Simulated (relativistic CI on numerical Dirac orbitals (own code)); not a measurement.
# Sensitivity of the levels of Bh94+ to α and to the nuclear radius

Calculated at this level of theory: Dirac-Coulomb-Breit CI, separate exchange-only KLI orbitals for each configuration, derivatives by finite differences, unscaled Slater integrals, QED left out (own radial code, finite nucleus).

Configurations in the expansion (outside the closed core [Ne]): 3s2 3p, 3s2 3d, 3s 3p2, 3p3, 3s 3p 3d, 3p 3d2, 3s 3d2, 3p2 3d. Levels of other configurations are missing.

With x = (α/α₀)² − 1 an excitation energy changes as ω = ω₀ + qx; K = 2q/ω₀ is the relative enhancement. Terms are leading LS components, so labels can repeat. The field-shift factor is F = δν/δ⟨r²⟩ for the transition from the lowest level.

Lowest level 3s2 3p 2P°_1/2.

| Level | ω₀ (cm⁻¹) | q (cm⁻¹) | F (GHz/fm²) |
| --- | --- | --- | --- |
| 3s 3p2 4P_1/2 | 2660412 | 842400 | -178000 |
| 3s2 3p 2P°_3/2 | 18891844 | 3.131e+07 | -43200 |
| 3s 3p2 4P_3/2 | 21101842 | 3.2e+07 | -214000 |
| 3s 3p2 2D_5/2 | 21353782 | 3.202e+07 | -219000 |
| 3s2 3d 2D_3/2 | 21487823 | 3.181e+07 | -144000 |
| 3s 3p2 2P_1/2 | 21755445 | 3.207e+07 | -220000 |
| 3s2 3d 2D_3/2 | 22108076 | 3.188e+07 | -123000 |
| 3s 3p 3d 4F°_3/2 | 23822517 | 3.224e+07 | -225000 |
| 3s 3p 3d 2F°_5/2 | 24087941 | 3.227e+07 | -219000 |
| 3p3 2P°_3/2 | 24196387 | 3.263e+07 | -317000 |
| 3s 3p 3d 4D°_1/2 | 24489137 | 3.244e+07 | -219000 |
| 3s 3p 3d 2P°_3/2 | 24734143 | 3.271e+07 | -290000 |
| 3s2 3d 2D_5/2 | 25418411 | 3.544e+07 | -42500 |
| 3p2 3d 2D_3/2 | 26990600 | 3.315e+07 | -396000 |
| 3s 3p 3d 4P°_5/2 | 27675286 | 3.612e+07 | -218000 |
| 3s 3p 3d 2F°_7/2 | 27889337 | 3.615e+07 | -218000 |
| 3s 3p 3d 2F°_5/2 | 28028687 | 3.622e+07 | -219000 |
| 3s 3p 3d 2P°_3/2 | 28062823 | 3.622e+07 | -220000 |
| 3p2 3d 2D_5/2 | 30811696 | 3.704e+07 | -395000 |
| 3s 3p2 4P_5/2 | 40142511 | 6.338e+07 | -261000 |
| 3s 3p2 2S_1/2 | 40644738 | 6.342e+07 | -261000 |
| 3s 3p2 2P_3/2 | 40739069 | 6.342e+07 | -262000 |
| 3p3 2D°_5/2 | 42770918 | 6.376e+07 | -318000 |

At this charge energies of transitions that change n are usually good to better than 1 %, and those within a shell (Δn = 0) to a few per cent.

(1) Which transition from the lowest level has the largest |K|?

Answers

(1) 3s2 3p 2P°_3/2 at 18891844 cm⁻¹, K = 3.31.
